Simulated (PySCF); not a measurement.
## Np²⁺: ionisation energy

Np²⁺ [Rn] 5f5 [5f5/2^5, M_J = 5/2] → Np³⁺ [Rn] 5f4 [5f5/2^4, M_J = 4], as a difference of total energies. All numbers are calculated (PySCF 2.14, the two-component X2C-1e Hamiltonian, in dyall-v2z (26s23p17d12f2g, 282 functions)). Correlated levels: [Kr] 4d10 4f14 frozen; the 180 highest virtual spinors dropped. "Screened" scales the spin-orbit matrix elements by Boettger's factors to mimic the two-electron term; Breit and QED terms are absent.

```csv
method,ionisation energy (eV)
GHF (spin-free),18.045
GMP2 (spin-free),20.036
GHF (screened spin-orbit),17.667
GMP2 (screened spin-orbit),19.699
```

Q: How much does correlation contribute at GMP2 (screened spin-orbit)?

A: 19.699 − (17.667) = 2.032 eV, measured against GHF (screened spin-orbit).

The spin-free rows relax to the high-spin LS determinant and lack the spin-orbit shift.

The labels give the starting determinants; with spin-orbit coupling the two ends relaxed to ⟨J²⟩ = 12.15, ⟨L²⟩ = 29.20, ⟨S²⟩ = 8.57 and ⟨J²⟩ = 22.40, ⟨L²⟩ = 41.12, ⟨S²⟩ = 5.99.

The determinant of Np²⁺ and of Np³⁺ mixes levels of different J (the jj label is only the starting occupation), so the difference between spin-free and spin-orbit rows is not the physical spin-orbit shift.

For comparison: 19.7 ± 0.4 eV (semi-empirical (NIST evaluation); NIST Atomic Spectra Database, ionization energies).
